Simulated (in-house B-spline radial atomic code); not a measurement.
Settings and results of a run for Cf (an excited or competing configuration). Computed with an all-electron radial atomic-structure program (B-spline basis): Dirac-Hartree-Fock, average of the jj configuration, Fermi nucleus of rms radius 5.84348 fm.

In the input, a minus or plus after the letter marks the j = l - 1/2 or j = l + 1/2 subshell.

Command:
```bash
python run_scf.py task.json out
```
Settings (nuclear radius in fm, mass in u):
```
Z                98
configuration    1s2 2s2 2p6 3s2 3p6 3d10 4s2 4p6 4d10 4f14 5s2 5p6 5d10 5f-3 5f+8 6s2 6p6 7s1
hamiltonian      dirac
method           hf
spin_polarised   False
nucleus          fermi
rms_radius       5.84348
atomic_mass      251.07959
speed_of_light   137.035999084
```

Output (hartree, bohr):
```
 radial grid: 76 intervals, B-splines of order 8, outer radius 50 bohr

 iter        energy (Eh)    residual
    1      -33056.569254    2.28e+00
    2      -33034.111738    4.10e-01
    3      -33053.790695    4.16e-01
    4      -33058.952137    6.16e-02
    5      -33019.000800    5.16e-01
    6      -33059.132888    4.34e-02
    7      -33059.140604    1.42e-02
    8      -33059.138479    1.51e-02
    9      -33059.136777    1.63e-02
   10      -33059.154468    3.26e-03
   11      -33059.154924    6.01e-04
   12      -33059.154946    1.09e-04
   13      -33059.154947    4.67e-06
   14      -33059.154947    7.54e-07

 total energy                    -33059.15495
 kinetic                           41930.5387
 electron-nucleus                 -86715.2497
 electron-electron                 11725.5560

 first-order corrections (not in the total)
   Gaunt                            53.0462
   retardation                      -5.5488
   frequency dependence             -1.3673
   self-energy                      44.8609
   Uehling                         -12.3886
   Wichmann-Kroll                    0.7057
   recoil                            0.0397

 orbital      occ     eigenvalue          <r>       <r^2>       <1/r>     <1/r^2>       <r^4>       r_max    small
 1s1/2      2.000     -4996.8112    0.0124004 0.000218053     137.732     54688.5  1.3917e-07    0.007214  1.48e-01
 2s1/2      2.000      -963.5944    0.0511461  0.00317493     35.3554     9226.62 1.82379e-05     0.04396  3.53e-02
 2p1/2      2.000      -930.3699    0.0410645  0.00215819     35.3195      3015.2 1.02493e-05     0.03081  3.55e-02
 2p3/2      4.000      -736.6494      0.05211  0.00331309     24.5176     827.813 2.16524e-05     0.04051  2.92e-02
 3s1/2      2.000      -251.2643     0.133493   0.0205705     12.7712     2206.53 0.000645952      0.1245  1.22e-02
 3p1/2      2.000      -236.0869     0.125017   0.0183779     12.6754      752.87 0.000542695      0.1148  1.22e-02
 3p3/2      4.000      -190.3062     0.144723   0.0243916     9.81922     210.627 0.000934549      0.1339  1.04e-02
 3d3/2      4.000      -166.7687     0.124502   0.0182018     9.70243     119.031 0.000584845      0.1026  1.02e-02
 3d5/2      6.000      -157.9197     0.130225   0.0197866     9.16458     103.402 0.000679975      0.1075  9.78e-03
 4s1/2      2.000       -67.9263     0.288535   0.0941106     5.46664     611.528   0.0126617      0.2763  4.53e-03
 4p1/2      2.000       -60.8987     0.285967   0.0932004     5.35688     207.325   0.0127027      0.2719  4.43e-03
 4p3/2      4.000       -48.4428     0.322761    0.118388     4.40703     59.7377   0.0203747      0.3074  3.77e-03
 4d3/2      4.000       -37.3481      0.31731     0.11598     4.22557     32.5935   0.0206078      0.2946  3.54e-03
 4d5/2      6.000       -35.1051     0.328177    0.123835     4.03705     28.4038   0.0234215      0.3047  3.37e-03
 4f5/2      6.000       -20.4640     0.312656    0.113676     3.77932      17.226   0.0224866       0.256  3.01e-03
 4f7/2      8.000       -19.8857     0.317546    0.117081     3.71193     16.5431   0.0237452      0.2602  2.94e-03
 5s1/2      2.000       -15.8941     0.594324    0.394786     2.43841     160.704     0.21803      0.5667  1.50e-03
 5p1/2      2.000       -12.9316     0.613732    0.422947     2.32938     52.4302     0.25489      0.5794  1.40e-03
 5p3/2      4.000        -9.8415     0.691903    0.537409     1.97325     15.2774    0.413292      0.6502  1.16e-03
 5d3/2      4.000        -5.3622     0.762052     0.66022     1.75335     7.43898    0.662773      0.6915  9.49e-04
 5d5/2      6.000        -5.0113     0.792583    0.714597     1.67263     6.40936     0.78233      0.7159  8.84e-04
 5f5/2      3.000        -0.2201      1.21437      1.8951     1.12719     2.24508     10.3266      0.8672  4.39e-04
 5f7/2      8.000        -0.1908      1.26863     2.09953     1.08574     2.07426     13.6167      0.8859  4.10e-04
 6s1/2      2.000        -2.2952      1.34064     2.01841     1.00038     31.2066     6.01838       1.208  3.48e-04
 6p1/2      2.000        -1.3403      1.49566     2.53175    0.887262     8.75089     9.85916       1.311  2.79e-04
 6p3/2      4.000        -0.8650      1.78448     3.62401    0.723932     2.28912     20.8896       1.527  1.94e-04
 7s1/2      1.000        -0.1651      4.78583     26.2765    0.257734     1.50129     1137.82       3.915  1.94e-05
```

Run time, properties included: 1.6 s on 1 thread of x86-64 server CPU, on a shared host.

For the Dirac Hamiltonian the kinetic term is c α·p + (β - 1)c².
